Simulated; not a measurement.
Reactions of ClFH4OSiSn (`[F][SnH]([Cl])[O][SiH3]`).

Program: an electronic-structure code. Geometries: PBE0-D4/def2-TZVP. ΔE: electronic, gas phase. CBS: MP2 limit from def2 TZ/QZ plus the TZ coupled-cluster correction, frozen cores. This one scheme is used for every species, atoms too. DFT in def2-TZVPP. No spin–orbit coupling; open shells (•) take unrestricted orbitals. Spin–orbit coupling would lower the free atoms: a little for Cl. def2 core potentials past Kr. Bonds to Br, Ge, In, Se, Sn are less sure, by a few kJ/mol each and by 10 to 20 or more in all where they break to atoms, as the def2 sets lack core-valence functions. Scalar relativity is left out up to krypton. Each species was taken in one conformer, which may not be the lowest.

| reaction | B2PLYP (eV) | PBE0-D4 (eV) | CCSD(T)/CBS(def2) (eV) |
| --- | --- | --- | --- |
| `[F][SnH]([Cl])[O][SiH3]` → Cl• + `[F][SnH][O][SiH3]`• | 3.78 | 3.90 | 4.10 |
| `[F][SnH]([Cl])[O][SiH3]` + `C#CCC` → `C#[C][SnH]([F])[Cl]` + `CCO[SiH3]` | 0.94 | 0.95 | 0.97 |
| `[F][SnH]([Cl])[O][SiH3]` + NH₃ → `[NH2][SnH]([F])[O][SiH3]` + HCl | 0.85 | 0.88 | 0.85 |
| `[F][SnH]([Cl])[O][SiH3]` + HBr → `[F][SnH]([Cl])[Br]` + `O[SiH3]` | -0.59 | -0.67 | -0.57 |
| `[F][SnH]([Cl])[O][SiH3]` → `[O][SnH]([F])[Cl]`• + `[SiH3]`• | 5.62 | 5.47 | 5.89 |
| `[F][SnH]([Cl])[O][SiH3]` → H–F + `[SiH3][O][Sn][Cl]` | -0.07 | 0.03 | 0.07 |
| `[F][SnH]([Cl])[O][SiH3]` + CH₄ → `[CH3][SnH]([Cl])[O][SiH3]` + H–F | 0.74 | 0.62 | 0.61 |
| `[F][SnH]([Cl])[O][SiH3]` + `[F][InH][SeH]` → `[SiH3][O][SnH2][Cl]` + `[F][In]([F])[SeH]` | 0.12 | 0.14 | 0.14 |
| `[F][SnH]([Cl])[O][SiH3]` + CH₃NH₂ → `C[NH][SnH]([F])[Cl]` + `O[SiH3]` | 0.37 | 0.33 | 0.37 |
| `[F][SnH]([Cl])[O][SiH3]` + `FC(F)(F)[O][GeH3]` → `[F][SnH]([Cl])[O]C(F)(F)F` + `[SiH3][O][GeH3]` | 0.13 | 0.12 | 0.13 |

Largest T1 diagnostic: 0.017, for `[F][SnH][O][SiH3]`•.

Wall-clock times of runs on species here (2 to 12 atoms): PBE0-D4/def2-TZVPP single point (25 runs), 0.15 to 9.5 s each on 2 to 4 threads, plus one NVIDIA H100 GPU for 2 of the runs; PBE0-D4/def2-TZVP vibrational analysis (23 runs), 1.2 s to 3.1 min each on 2 to 4 threads, plus one NVIDIA H100 GPU for one of the runs. They ran on various AMD EPYC, Arm Neoverse and Intel Xeon processors (where recorded). Some hosts and some GPUs were shared, and the program was a development build.
